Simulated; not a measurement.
Species: Am62+. Configuration: [Ar] 3d10 4s2 4p3. All-electron calculation, Dirac Kohn-Sham, relativistic LDA (MacDonald-Vosko exchange, VWN5 correlation), spin-unpolarised, spherical densities, finite nucleus; open shells fill j = l - 1/2 first; Fermi nuclear charge, rms radius 5.9048 fm. Program: a radial shooting solver on a logarithmic mesh with Libxc functionals.

Radial electron density D(r) = 4 pi r^2 rho(r):

```
   r/bohr * D(r) (the largest magnitude, 180, reaches the edge; | marks zero)
 0.001731 |               *
 0.001952 |                 *
   0.0022 |                    *
 0.002481 |                      *
 0.002775 |                         *
 0.003129 |                            *
 0.003528 |                               *
 0.003977 |                                  *
 0.004485 |                                     *
 0.005016 |                                       *
 0.005656 |                                         *
 0.006377 |                                           *
  0.00719 |                                            *
 0.008106 |                                             *
 0.009067 |                                             *
  0.01022 |                                            *
  0.01153 |                                           *
    0.013 |                                         *
  0.01465 |                                        *
  0.01639 |                                       *
  0.01848 |                                       *
  0.02083 |                                        *
  0.02349 |                                          *
  0.02649 |                                              *
  0.02986 |                                                 *
   0.0334 |                                                    *
  0.03766 |                                                      *
  0.04246 |                                                      *
  0.04788 |                                                    *
  0.05398 |                                                *
  0.06038 |                                            *
  0.06808 |                                         *
  0.07676 |                                         *
  0.08654 |                                           *
  0.09758 |                                              *
   0.1091 |                                                *
   0.1231 |                                               *
   0.1387 |                                          *
   0.1564 |                                  *
   0.1764 |                         *
   0.1973 |                   *
   0.2224 |              *
   0.2508 |           *
   0.2828 |         *
   0.3188 |      *
   0.3595 |    *
   0.4021 | *
   0.4533 |*
   0.5111 *
   0.5763 *
   0.6498 *
   0.7268 *
   0.8195 *
```

D(r) has 3 maxima, at r = 0.00830, 0.0398, 0.113 bohr, and minima at 0.0175, 0.0737 bohr, inside which lie 2.10, 10.92 electrons.

Run time: the calculation behind this took 0.09 s (wall time) on one thread (processor not recorded).
